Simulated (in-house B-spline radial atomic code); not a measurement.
## Ionising Cm20+ with different functionals

Computed with a radial B-spline atomic code at the basis-set limit: scalar-relativistic (spin-free X2C) Hamiltonian, Fermi nucleus of rms radius 5.81532 fm, spin-polarised at highest spin, spherical fractional occupations for the functionals, the average over the highest-spin determinants for Hartree-Fock. The ionisation energy is the difference of two self-consistent energies, [Xe] 4f14 5d8 → [Xe] 4f14 5d7, without Breit or QED terms; ε is the level of the shell that loses the electron (its least bound occupied spin orbital). There is no spin-orbit coupling in this Hamiltonian.

Hybrids are left out here: with spherical fractional occupations of an open shell their exact exchange keeps a self-interaction that integer-occupation calculations don't have.

```tsv
method	rung	ΔSCF (eV)	-ε(5d) (eV)
Hartree-Fock	Hartree-Fock	522.78	523.76
LDA VWN5	LDA	524.54	509.77
LDA PW92	LDA	524.53	509.76
PW91	GGA	524.28	509.57
BLYP	GGA	523.75	509.04
```

**Question.** How do they compare with the NIST value?

**Answer.** NIST lists 518 eV ± 4 (tabulated theory, ground level to ground level). Errors run from +4.78 to +6.54 eV; all lie within about twice that uncertainty, so the table can't rank the methods. Hartree-Fock also lacks correlation.

Cost: 5 timed runs behind this needed 0.3 to 0.52 s of wall time each (median 0.32 s), on one thread (processor not recorded).
